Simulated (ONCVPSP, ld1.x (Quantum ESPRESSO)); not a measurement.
**Pseudopotentials across the periodic table**

Generated with ld1.x 7.5 (TM, RRKJ, ultrasoft, PAW), atompaw 4.2 or ONCVPSP 4.0.1. The cutoff is in Ry: for ld1.x and atompaw files where the sum of valence levels is converged to 10 mRy in a Bessel basis, for ONCV files where the hardest occupied wave has 1 mHa per electron of residual kinetic energy. The error is the largest all-electron minus pseudo excitation energy over each file’s own four to seven test configurations (ionisations up to +4, promotions, holes and added fractions of an electron), all of which were solved. The labels leave out finer settings (local radius, basis sizes, second energies), which also bear on the numbers. Spin-polarised tests are not counted. The rows are a selection from randomly drawn settings: files with unsolved tests, undetermined cutoffs or missed reference levels are left out.

A true bound ghost makes a file unfit for plane-wave use even where its test errors are small: the radial tests pick states by their node count and pass the ghost by.

```csv
element,potential,cutoff (Ry),largest error (meV),bound ghosts
C,"ONCV, LDA (Perdew-Wang 92), scalar-relativistic, rc 0.90/2.75 (sp), local smoothed, core correction no, reference 2s2 2p1, qcut 8.1/4.9, projectors 2/2",41,+1192,none
N,"ONCV, LDA (Perdew-Wang 92), scalar-relativistic, rc 1.15/1.55/1.35 (spd), local smoothed, core correction no, reference 2s1.75 2p3.25, qcut 4/6.1/5.6, projectors 2/2/2",214,+381,none
S,"ONCV, PBEsol, scalar-relativistic, rc 1.35/1.25/1.00 (spd), local smoothed, core correction no, reference 3s2 3p4, qcut 4/7.8/8.1, projectors 2/2/2",55,+57,none
Mn,"ONCV, PBEsol, scalar-relativistic, rc 1.45/1.05/1.45 (spd), local smoothed, core correction no, reference 3s2 3p6 3d6 4s1, qcut 9.5/14.1/9.1, projectors 2/1/3",104,+106,none
Ge,"ultrasoft, PBE, scalar-relativistic, rc 1.80/1.60/0.90 (spd), local smoothed, core correction yes, reference 3d10 4s2 4p2",200,-19,none
Pa,"ONCV, revPBE, scalar-relativistic, rc 2.74/3.46/2.00/2.12 (spdf), local smoothed, core correction no, reference 5d10 5f2 6s2 6p6 6d1 7s1.75 7p0.25, qcut 5.2/3.8/9.2/8.2, projectors 2/2/2/1",63,+179,s
```

Problem. Fill in the row for N: TM, LDA (PZ), non-relativistic, rc 0.85/1.75 (sp), local s, core correction yes, reference 2s2 2p3.

Solution. cutoff 55 Ry, largest error +1036 meV, bound ghosts: none.

Problem. Fill in the row for Zn: ONCV, LDA (Perdew-Wang 92), scalar-relativistic, rc 1.25/0.70/1.15 (spd), local smoothed, core correction yes, reference 3s2 3p6 3d10 4s2, qcut 9.8/10.3/12.9, projectors 3/2/2.

Solution. cutoff 296 Ry, largest error +90 meV, bound ghosts: none.

Problem. Fill in the row for In: ONCV, PBEsol, fully relativistic, rc 2.20/3.05/3.20 (spd), local smoothed, core correction yes, reference 5s1.5 5p1.5, qcut 2.4/2.8/2.7, projectors 2/2/2.

Solution. cutoff 31 Ry, largest error -265 meV, bound ghosts: none.

Timing: 9 timed runs behind this took 2.2 to 6.5 s of wall time each (median 3.4 s), on one thread (processor not recorded).
